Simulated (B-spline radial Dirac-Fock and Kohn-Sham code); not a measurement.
**Core-level shifts of polonium with charge state**

Model: multi-electron Dirac-Fock with separately optimised hole states, Breit and Lamb-shift corrections added in first order. Program: a B-spline atomic structure program. Each ion is free and in its tabulated ground configuration. Correlation and solid-state effects are left out.

Reference: Po¹⁶⁺, [Xe] 4f14, with L2 (2p1/2) 16588.9 eV, L3 (2p3/2) 14160.5 eV, M2 (3p1/2) 4194.3 eV, N4 (4d3/2) 833.9 eV, O1 (5s) 492.5 eV. Shifts from it, in eV (a dash: the subshell is empty, belongs to an open shell averaged over j, or its hole state is left out as unreliable):

| ion | configuration | L2 (2p1/2) | L3 (2p3/2) | M2 (3p1/2) | N4 (4d3/2) | O1 (5s) |
| --- | --- | --- | --- | --- | --- | --- |
| Po¹⁷⁺ | [Kr] 4d10 4f14 5s2 5p5 | +34.7 | +34.5 | +33.2 | +31.7 | +25.4 |
| Po¹⁸⁺ | [Kr] 4d10 4f14 5s2 5p4 | +70.0 | +69.6 | +67.0 | +64.0 | +51.2 |
| Po¹⁹⁺ | [Kr] 4d10 4f14 5s2 5p3 | ? | ? | ? | ? | ? |
| Po²⁰⁺ | [Kr] 4d10 4f14 5s2 5p2 | +142.8 | +142.0 | +136.4 | +130.0 | +103.7 |
| Po²¹⁺ | [Kr] 4d10 4f14 5s2 5p1 | +180.2 | +179.2 | +172.0 | +163.8 | +130.5 |
| Po²²⁺ | [Kr] 4d10 4f14 5s2 | +218.3 | +217.0 | +208.2 | +198.0 | +157.5 |

Question: Give the missing shifts for Po¹⁹⁺.

Answer: L2 (2p1/2) +105.8, L3 (2p3/2) +105.5, M2 (3p1/2) +101.1, N4 (4d3/2) +96.8, O1 (5s) +77.3 (eV).

Values without a named source are computed, but for edge energies of neutral atoms, which are taken from tables.
